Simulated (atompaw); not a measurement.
Plane-wave convergence, PAW (atompaw) potential for Am

atompaw 4.2.0.5 input, output lines left out:

```
Am 95
GGA-PBESOL scalarrelativistic loggrid 2001 logderivrange -6 5 276
7 7 6 5 0 0
7 1 0
6 2 0
5 3 7
0 0 0
c
c
c
c
c
v
v
c
c
c
c
v
v
c
c
c
v
c
v
3
3.00 2.35 2.55 2.70
n
n
y
2.2
n
y
0.85
n
custom polynom vanderbiltortho besselshape
4 0 troulliermartins
2.25
3.00
2.95
3.00
3.00
3.00
1.30
3.00
```

The pseudo-atom Hamiltonian at the reference potential is diagonalised in spherical Bessel functions j_l(qr) that vanish at 20 bohr, with q² up to the cutoff. All-electron valence levels (Ry): 6s -3.7407, 7s -0.2873, 6p -1.6829, 7p -0.0667, 6d -0.0882, 5f -0.1878.

Task: How do the lowest levels (Ry) of each channel move with the cutoff, and are there ghosts?

Result:

```csv
cutoff (Ry),s #1,s #2,p #1,p #2,p #3,d #1,f #1,f #2,Σ f·Δε (mRy)
8,-3.7316,-0.2871,-1.6810,-0.0664,0.0554,-0.0870,0.0977,0.2113,2028.7
21,-3.7406,-0.2873,-1.6829,-0.0666,0.0553,-0.0881,0.0977,0.2112,1998.8
45,-3.7407,-0.2873,-1.6829,-0.0666,0.0553,-0.0882,-0.0482,0.0979,977.1
70,-3.7407,-0.2873,-1.6829,-0.0666,0.0553,-0.0882,-0.1828,0.0978,34.9
120,-3.7407,-0.2873,-1.6829,-0.0666,0.0553,-0.0882,-0.1874,0.0978,2.8
230,-3.7407,-0.2873,-1.6829,-0.0666,0.0553,-0.0882,-0.1878,0.0978,0.2
400,-3.7407,-0.2873,-1.6829,-0.0666,0.0553,-0.0882,-0.1878,0.0978,0.0
```

Result: no extra level below or beside the all-electron valence levels (s, p, d, f tested); 10 mRy is reached at 110 Ry and 1 mRy at 180 Ry.

Timing: the atompaw run behind this took 22 s on one thread (processor not recorded).
